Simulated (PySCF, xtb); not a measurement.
Al(H)2(OH)(OMe2) (C2H9AlO2), SMILES COC.[OH][AlH2] (of its parts, which are bonded in the computed structure), neutral, multiplicity 1.

Harmonic wavenumbers (cm⁻¹) from GFN2-xTB (xtb) at its own minimum, in rising order: 81, 127, 145, 200, 226, 268, 280, 438, 443, 453, 465, 521, 703, 785, 887, 947, 1063, 1120, 1142, 1153, 1220, 1390, 1400, 1448, 1458, 1470, 1479, 1705, 1752, 2944, 2950, 2955, 2959, 3017, 3041, 3778.

Q: What does PBE0-D3(BJ)/def2-SVP run with PySCF 2.14.0 give at its own minimum? (The exact figures need the calculation; the answer reports its results.)

A: 47, 73, 170, 200, 213, 254, 293, 309, 469, 478, 525, 654, 726, 768, 825, 969, 1129, 1163, 1200, 1218, 1286, 1434, 1457, 1461, 1467, 1484, 1494, 1859, 1899, 3043, 3049, 3143, 3148, 3188, 3202, 3982. Paired by order, the mean absolute difference is 70 cm⁻¹ and the zero-point energies are 66.4 and 69.0 kcal/mol.
